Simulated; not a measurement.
Results of a calculation; reference values are marked as such.
Correlation energies from several functionals, in hartree. Species: Rb4+ [Ar] 3d10 4s2 4p3; Ac3+ [Rn]; C2+ [He] 2s2; Ir4+ [Xe] 4f14 5d5. Code: a radial shooting solver on a logarithmic mesh with Libxc functionals. Model: non-relativistic Kohn-Sham, PBE, spin-polarised, spherical densities, point nucleus. Every spin shell is full or empty, so the densities are truly spherical. Functionals are evaluated on that one density, not self-consistently.

[
 {"functional": "PW92", "Rb4+": "-3.1305", "Ac3+": "-9.1867", "C2+": "-0.27400", "Ir4+": "-7.7160"},
 {"functional": "PZ", "Rb4+": "-3.1246", "Ac3+": "-9.1979", "C2+": "-0.27374", "Ir4+": "-7.7155"},
 {"functional": "Wigner", "Rb4+": "-1.7029", "Ac3+": "-4.6735", "C2+": "-0.19954", "Ir4+": "-3.8770"},
 {"functional": "Chachiyo", "Rb4+": "-3.0851", "Ac3+": "-9.0911", "C2+": "-0.26815", "Ir4+": "-7.6280"},
 {"functional": "PBEsol", "Rb4+": "-1.8860", "Ac3+": "-6.0658", "C2+": "-0.11808", "Ir4+": "-5.0445"},
 {"functional": "LYP", "Rb4+": "-1.6388", "Ac3+": "-4.7394", "C2+": "-0.11461", "Ir4+": "-3.9843"},
 {"functional": "P86", "Rb4+": "-1.8776", "Ac3+": "-6.0976", "C2+": "-0.10780", "Ir4+": "-5.0567"},
 {"functional": "PW91", "Rb4+": "-1.7962", "Ac3+": "-5.8217", "C2+": "-0.10874", "Ir4+": "-4.8413"},
 {"functional": "AM05", "Rb4+": "-2.8971", "Ac3+": "-8.6727", "C2+": "-0.24033", "Ir4+": "-7.2723"},
 {"functional": "TPSS", "Rb4+": "-1.6499", "Ac3+": "-5.4239", "C2+": "-0.097704", "Ir4+": "-4.5006"},
 {"functional": "SCAN", "Rb4+": "-1.6505", "Ac3+": "-5.4476", "C2+": "-0.096257", "Ir4+": "-4.5302"},
 {"functional": "r2SCAN", "Rb4+": "-1.6646", "Ac3+": "-5.4690", "C2+": "-0.096550", "Ir4+": "-4.5450"},
 {"functional": "Tao-Mo", "Rb4+": "-1.5760", "Ac3+": "-5.3099", "C2+": "-0.074511", "Ir4+": "-4.4014"}
]

Timing: 4 timed runs behind this needed 0.09 to 0.33 s of wall time each, on one thread (processor not recorded).
